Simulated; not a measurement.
**A barrier at the coupled-cluster level**

Start structure (C$_{3}$H$_{6}$AlCl$_{2}$N, singlet), relaxed at PBE0-D4/def2-TZVP:

```
atom    x (Å)    y (Å)    z (Å)
 Al1  -0.6047  -1.0553   1.2090
  C2  -1.9231   0.2723   1.7287
 Cl3  -1.2931  -2.7949   0.1883
 Cl4   1.0192  -1.4182   2.5407
  N5   0.4183  -0.2071  -0.2918
  C6   1.0410   0.2177  -1.1499
  C7   1.8323   0.7436  -2.2322
  H8  -2.5402  -0.0997   2.5519
  H9  -2.5985   0.5170   0.9036
 H10  -1.4523   1.1987   2.0708
 H11   2.3364   1.6554  -1.9083
 H12   1.1870   0.9672  -3.0832
 H13   2.5776   0.0031  -2.5275
```

The step: CH₃AlCl₂ ([CH3][Al]([Cl])[Cl]) + C₂H₃N (CC#N) → C₃H₆AlCl₂N ([CH3][C]([CH3])[N][Al]([Cl])[Cl]); bonds formed: C2–C6; dative contacts that become bonds: Al1–N5; bonds broken: Al1–C2. Program: an electronic-structure code. Basis: def2-TZVPP and def2-QZVPP. Cores are frozen in the correlated methods. Extrapolation: Hartree–Fock as exp(−7.88 √X), correlation as X^−2.97. Energies below are by CCSD(T) at an estimated basis limit (MP2 extrapolated from triple and quadruple zeta, plus CCSD(T) − MP2 in triple zeta).

(1) What are the electronic barrier and the energy of the step, from the start structure to the end structure? (An estimate is asked for; the value comes from the calculation.)

T1 diagnostic: at most 0.013. The start structure is not quite a true minimum (one mode of 27i cm⁻¹).

Answers

(1) The calculation gives: Barrier 1.510 eV; step energy 0.156 eV (uphill); reverse barrier, their difference, 1.354 eV. Barrier and step energy count from the start structure, the reverse barrier from the end structure.

The saddle point: One imaginary mode of 377i cm⁻¹.
```json
{"pair": "Al1–N5", "start (Å)": "2.00", "saddle (Å)": "1.88", "end (Å)": "1.72"}
{"pair": "C2–C6", "start (Å)": "4.13", "saddle (Å)": "2.06", "end (Å)": "1.50"}
{"pair": "Al1–C2", "start (Å)": "1.94", "saddle (Å)": "2.10", "end (Å)": "3.98"}
```

Zero-point energy (harmonic, PBE0-D4): ZPE is 2.343 eV at the start and 2.364 eV at the saddle, so the barrier goes from 1.510 to 1.530 eV.

Labels in which every atom is bracketed show which atoms are joined, not bond orders.

For scale, one of the runs: CCSD(T)/def2-TZVPP, 334 basis functions, launched by `dft run in.yaml --threads 4 --pin off --events-out ev --progress --plain --max-ram 66560MiB --backend cuda --devices 0, --max-vram 37GiB`. The run took 18 s on 4 CPU threads of an AMD EPYC 7R13 and a share of one NVIDIA H100 (shared host), with 0.85 GiB of host memory at its peak.
